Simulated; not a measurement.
## Li⁺ ··· CS$_{2}$

The pair of Li⁺ (SMILES [Li+], atom 1) and CS$_{2}$ (SMILES S=C=S, atoms 2–4), both closed shells, in one local arrangement (a lower one may exist), relaxed at PBE0-D4/def2-TZVP:

Li1  (0.062, -0.029, -2.289)
S2  (-0.754, -0.929, -0.248)
C3  (0.000, 0.035, 0.755)
S4  (0.692, 0.923, 1.782)
(Å)

Program: an electronic-structure code. Basis: def2-TZVPPD, with def2-QZVPPD for the basis limit. Cores are frozen in the correlated methods. The outer core shell of Li, Na, Mg and K is correlated. B3LYP uses VWN-RPA correlation. Extrapolation: Hartree–Fock as exp(−7.88 √X), correlation as X^−2.97. Interaction energies count from these two fragments, frozen as in the pair, with the counterpoise correction; negative means bound.

What is the interaction energy by CCSD(T) at an estimated basis limit (MP2 extrapolated from triple and quadruple zeta, plus CCSD(T) − MP2 in triple zeta)? (Judge from chemistry; the value comes from the calculation.)

The calculation gives: -78.1 kJ/mol. Hartree–Fock alone gives -78.9 kJ/mol at the basis limit. It counts from the two fragments frozen as in the pair.

The same quantity by other methods in triple zeta, and each one's difference from that estimate:
```tsv
method	E_int (kJ/mol)	difference
PBE-D4	-82.5	-4.3
revPBE-D4	-81.6	-3.4
BLYP-D4	-83.9	-5.8
r2SCAN-D4	-72.3	5.8
B97M-V	-75.2	2.9
PBE0-D4	-82.1	-4.0
B3LYP-D4	-83.9	-5.8
HSE06-D4	-82.0	-3.9
wB97X-V	-80.2	-2.1
wB97M-V	-80.8	-2.7
B2PLYP	-78.7	-0.6
HF	-76.2	1.9
MP2	-72.6	5.5
CCSD	-75.6	2.5
CCSD(T)	-73.8	4.3
```
Differences are method less estimate.

Which atoms make the shortest contact between the fragments?

Li1 and S2, 2.38 Å apart.

Energy to bend the free fragments (PBE0-D4 minima) into their shapes in the pair, CCSD(T)/def2-TZVPPD: CS$_{2}$ 3.9 kJ/mol. This must be added to the interaction energy to get the binding energy from relaxed fragments.

Basis-set superposition shift (counterpoise-corrected less uncorrected): CCSD(T) 1.5; MP2 1.4; HF 0.1; PBE0-D4 0.1; wB97M-V 0.2 kJ/mol.

The T1 diagnostic stays at or below 0.021.

For scale, one of the runs: CCSD(T)/def2-TZVPPD, 161 basis functions, launched by `dft run in.yaml --threads 2 --pin off --events-out ev --progress --plain --max-ram 5222MiB`. Hardware: 2 CPU threads of an Arm Neoverse V2, shared host. Wall time 8.5 s; peak host memory 0.83 GiB.
